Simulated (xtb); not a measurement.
xtb was given this input:
```
$ xtb mol.xyz --gfn 0 --uhf 1 --etemp 10000 --json

# file mol.xyz
12

C      1.99023248     0.40467319     0.01228498
O      1.12307932    -0.62263764    -0.39845659
C     -0.16768770    -0.23805746    -0.67488860
C     -1.05351121    -0.05487559     0.66183113
O     -2.24162257     0.37092892     0.35792977
H      2.00415331     1.22731933    -0.71077847
H      1.69374747     0.80150983     0.99152291
H      2.98130173    -0.03750718     0.09120019
H     -0.64115609    -1.04556706    -1.23494497
H     -0.23155284     0.70585661    -1.22781825
H     -1.01524996    -1.01885081     1.20686636
H     -0.45709912     0.71046824     1.21280186
```

### Question
Give the partial charges in atom order at the level GFN0-xTB (xtb).

### Answer
C1 -0.08, O2 -0.34, C3 0.01, C4 0.27, O5 -0.50, H6 0.10, H7 0.09, H8 0.12, H9 0.12, H10 0.10, H11 0.06, H12 0.05

### Question
What is the computed total energy (a free energy at this electronic temperature) (GFN0-xTB)?

### Answer
-16.758101 Ha
